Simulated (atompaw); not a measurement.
**How hard is this Md PAW (atompaw) potential?**

```json
{
 "Element": "Md (Z = 101)",
 "Generator": "atompaw 4.2.0.5",
 "Type": "PAW",
 "Functional": "PBEsol",
 "Relativity": "scalar-relativistic",
 "Frozen core": "[Xe] 4f14 5d10",
 "Valence charge": "23",
 "Reference configuration": "5f13 6s2 6p6 6d0 7s1.75 7p0 (charge +0.25)",
 "Partial waves": "6s (bound): rc 2.15 bohr; 7s (bound): rc 3.00 bohr; 6p (bound): rc 2.90 bohr; 7p (bound, empty): rc 3.00 bohr; 6d (bound, empty): rc 3.00 bohr; 6d channel at 3.7 Ry: rc 3.00 bohr; 5f (bound): rc 1.50 bohr; 5f channel at 4.65 Ry: rc 1.50 bohr",
 "Local potential": "bessel scheme, radius 2.45 bohr",
 "Core correction": "smooth core density matched at 2.35 bohr",
 "Augmentation charge": "besselshape compensation charge, radius 2.95 bohr; PAW radius 3.00 bohr; waves and projectors: custom rrkj gramschmidtortho"
}
```

The pseudo-atom Hamiltonian at the reference potential is diagonalised in spherical Bessel functions j_l(qr) that vanish at 20 bohr, with q² up to the cutoff. All-electron valence levels (Ry): 6s -4.6844, 7s -0.3995, 6p -1.9808, 7p -0.1294, 6d -0.1232, 5f -0.5166.

Task: How do the lowest levels (Ry) of each channel move with the cutoff, and are there ghosts?

Result:

```csv
cutoff (Ry),s #1,s #2,s #3,p #1,p #2,p #3,d #1,f #1,f #2,Σ f·Δε (mRy)
8,-4.6363,-0.3995,-0.0435,-1.9781,-0.1042,0.0252,-0.1194,0.0635,0.1719,7655.1
15,-4.6837,-0.3995,-0.0435,-1.9807,-0.1288,0.0155,-0.1231,0.0635,0.1718,7544.9
25,-4.6843,-0.3995,-0.0435,-1.9808,-0.1293,0.0153,-0.1232,0.0635,0.1711,7542.2
40,-4.6844,-0.3995,-0.0435,-1.9808,-0.1294,0.0153,-0.1232,-0.3585,0.0637,2056.5
60,-4.6844,-0.3995,-0.0435,-1.9808,-0.1294,0.0153,-0.1232,-0.5142,0.0637,32.2
90,-4.6844,-0.3995,-0.0435,-1.9808,-0.1294,0.0153,-0.1232,-0.5162,0.0637,6.4
120,-4.6844,-0.3995,-0.0435,-1.9808,-0.1294,0.0153,-0.1232,-0.5165,0.0637,2.1
180,-4.6844,-0.3995,-0.0435,-1.9808,-0.1294,0.0153,-0.1232,-0.5166,0.0637,0.4
400,-4.6844,-0.3995,-0.0435,-1.9808,-0.1294,0.0153,-0.1232,-0.5167,0.0637,0.0
```

Result: no extra level below or beside the all-electron valence levels (s, p, d, f tested); 10 mRy is reached at 90 Ry and 1 mRy at 140 Ry.

Timing: the atompaw run behind this took 11 s (wall time) on one thread (processor not recorded).
